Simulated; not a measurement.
Reactions of `NB(O)Cl`.

Gas-phase electronic energies from the program, PBE0-D4/def2-TZVP geometries. CCSD(T)/CBS is the MP2 limit (def2-TZVPP, def2-QZVPP) plus CCSD(T) − MP2 in def2-TZVPP, frozen cores. This one scheme is used for every species. Functionals use def2-TZVPP. def2 core potentials past Kr. For Te outer-core shells are correlated without core-valence functions, which leaves a few kJ/mol of doubt a bond. One conformer a species, not always the lowest.

```csv
reaction,CCSD(T)/CBS(def2) (kJ/mol)
`NB(O)Cl` + HCl → `NB(Cl)Cl` + H₂O,?
`NB(O)Cl` + H₂S → `NB(S)Cl` + H₂O,?
`NB(O)Cl` + `C=C[SiH3]` → `C=C[SiH2]B(O)Cl` + NH₃,128
`NB(O)Cl` + H₂Te → `NB(O)[TeH]` + HCl,53
`NB(O)Cl` + H–F → `NB(O)F` + HCl,-39
`NB(O)Cl` + CH₃OH → `COB(O)Cl` + NH₃,-21
`NB(O)Cl` + H₂O → `OB(O)Cl` + NH₃,-14
`NB(O)Cl` + silanol → `NB(O)O[SiH3]` + HCl,?
`NB(O)Cl` + H₂ → `NBCl` + H₂O,89
```

(1) Fill in the missing values. (Estimate.)

Largest T1 diagnostic: 0.013, for `C=C[SiH2]B(O)Cl`.

Results:

(1) The program gave: `NB(O)Cl` + HCl → `NB(Cl)Cl` + H₂O: +35.4 kJ/mol; `NB(O)Cl` + H₂S → `NB(S)Cl` + H₂O: +58.2 kJ/mol; `NB(O)Cl` + silanol → `NB(O)O[SiH3]` + HCl: -27.5 kJ/mol.

Wall-clock times of runs on species here (2 to 12 atoms): PBE0-D4/def2-TZVPP single point (20 runs), 0.05 to 10 s each; PBE0-D4/def2-TZVP vibrational analysis (18 runs), 0.15 s to 4 min each. They ran on 2 to 4 threads of various AMD EPYC, Arm Neoverse and Intel Xeon processors (where recorded). Some hosts were shared with other jobs. The program was a development build.
